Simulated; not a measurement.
U73+, configuration [Ar] 3d1.

Calculated with a radial shooting solver on a logarithmic mesh with Libxc functionals: Dirac Kohn-Sham, relativistic LDA (MacDonald-Vosko exchange, VWN5 correlation), spin-unpolarised, spherical densities, finite nucleus; open shells fill j = l - 1/2 first; Fermi nuclear charge, rms radius 5.8571 fm.

Energy parts (eV):
total: -588871.85
kinetic: 747980.75
electron-nucleus: -1390201.07
Hartree: 58084.53
exchange-correlation: -4736.05

Orbitals (lengths in bohr, moments of r in powers of bohr):
| orbital | occ. | eigenvalue (eV) | <r^2> | small-component weight |
|---|---|---|---|---|
| 1s1/2 | 2 | -120930.0 | 0.0002647 | 1.26e-01 |
| 2s1/2 | 2 | -27478.73 | 0.003838 | 3.02e-02 |
| 2p1/2 | 2 | -26798.59 | 0.002640 | 3.02e-02 |
| 2p3/2 | 4 | -22979.67 | 0.003758 | 2.57e-02 |
| 3s1/2 | 2 | -10732.67 | 0.02252 | 1.16e-02 |
| 3p1/2 | 2 | -10470.45 | 0.01992 | 1.15e-02 |
| 3p3/2 | 4 | -9460.870 | 0.02466 | 1.03e-02 |
| 3d3/2 | 1 | -9114.463 | 0.01783 | 1.01e-02 |
| 3d5/2 | 0 | -8895.056 | 0.01906 | 9.76e-03 |

The highest occupied level is 3d3/2 at -9114.5 eV. The density falls to 0.001 e/bohr^3 at r = 0.47 bohr. The electron density at the nucleus is 5.991e+06 e/bohr^3.

Timing: the run behind this took 0.07 s on one thread (processor not recorded).
